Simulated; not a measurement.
All-electron atom: U VI in [Rn] 5f1 (the NIST ground configuration).

All-electron calculation, scalar-relativistic Kohn-Sham, PBE, spin-polarised, spherical densities, finite nucleus; open shells are filled with parallel spins first (spin-orbit coupling, left out, can overturn this in heavy ions); Fermi nuclear charge, rms radius 5.8571 fm. Program: a radial shooting solver on a logarithmic mesh with Libxc functionals.

Energy parts (eV):
total: -760751.47
kinetic: 893432.73
electron-nucleus: -1919700.57
Hartree: 278297.13
exchange-correlation: -12780.77

Orbitals (lengths in bohr, moments of r in powers of bohr; <r^-3> diverges for s and p1/2):
| orbital | occ. | eigenvalue (eV) | <r^-3> | <r^2> | <1/r> |
|---|---|---|---|---|---|
| 1s down | 1 | -115975.8 | - | 0.0002620 | 122.5 |
| 1s up | 1 | -115975.8 | - | 0.0002620 | 122.5 |
| 2s up | 1 | -21733.85 | - | 0.003913 | 28.89 |
| 2s down | 1 | -21733.85 | - | 0.003913 | 28.89 |
| 2p up | 3 | -18080.26 | 47490 | 0.003496 | 24.15 |
| 2p down | 3 | -18080.26 | 47490 | 0.003496 | 24.15 |
| 3s up | 1 | -5530.967 | - | 0.02506 | 10.65 |
| 3s down | 1 | -5530.859 | - | 0.02506 | 10.65 |
| 3p up | 3 | -4516.004 | 11520 | 0.02685 | 9.319 |
| 3p down | 3 | -4515.891 | 11520 | 0.02685 | 9.319 |
| 3d up | 5 | -3631.907 | 1280 | 0.02236 | 8.647 |
| 3d down | 5 | -3631.820 | 1280 | 0.02236 | 8.647 |
| 4s up | 1 | -1451.857 | - | 0.1157 | 4.650 |
| 4s down | 1 | -1451.786 | - | 0.1157 | 4.650 |
| 4p up | 3 | -1120.023 | 3028 | 0.1350 | 4.093 |
| 4p down | 3 | -1119.964 | 3028 | 0.1350 | 4.093 |
| 4d up | 5 | -784.9581 | 306.8 | 0.1474 | 3.698 |
| 4d down | 5 | -784.8943 | 306.8 | 0.1474 | 3.697 |
| 4f up | 7 | -429.9151 | 68.50 | 0.1471 | 3.354 |
| 4f down | 7 | -429.8113 | 68.50 | 0.1471 | 3.354 |
| 5s up | 1 | -366.3887 | - | 0.4962 | 2.097 |
| 5s down | 1 | -366.0207 | - | 0.4957 | 2.099 |
| 5p up | 3 | -263.5720 | 718.6 | 0.6292 | 1.813 |
| 5p down | 3 | -263.0765 | 720.2 | 0.6283 | 1.815 |
| 5d up | 5 | -154.6592 | 59.92 | 0.8679 | 1.510 |
| 5d down | 5 | -154.0310 | 60.09 | 0.8667 | 1.512 |
| 6s up | 1 | -99.1844 | - | 2.233 | 0.9320 |
| 6s down | 1 | -98.5453 | - | 2.241 | 0.9300 |
| 6p up | 3 | -71.9527 | 140.8 | 3.122 | 0.7739 |
| 6p down | 3 | -71.4598 | 139.4 | 3.139 | 0.7711 |
| 5f up | 1 | -55.5128 | 6.951 | 1.859 | 1.029 |
| 5f down | 0 | -54.8432 | 6.935 | 1.872 | 1.027 |
| 6d up | 0 | -44.2170 | 9.322 | 5.335 | 0.5844 |
| 6d down | 0 | -43.9292 | 9.189 | 5.376 | 0.5815 |
| 7s up | 0 | -39.7836 | - | 8.992 | 0.4529 |
| 7s down | 0 | -39.6060 | - | 9.037 | 0.4518 |

The highest occupied level is 5f up at -55.513 eV. Summed over all electrons, <r^2> = 43.59 bohr^2, which gives a Langevin (diamagnetic) susceptibility term of -34.5 x 10^-6 cm^3/mol. For comparison, the ionisation energy in NIST's Atomic Spectra Database is 62 eV (semi-empirical). In exact Kohn-Sham theory the highest level is minus the ionisation energy, but local and semilocal functionals leave it too shallow, through self-interaction and a potential that decays too fast; potentials with the right tail come closer. The electron density at the nucleus is 6.766e+06 e/bohr^3 (large components only). Spin moment in Bohr magnetons: 1.

Run time: the calculation behind this took 0.44 s (wall time) on one thread (processor not recorded).
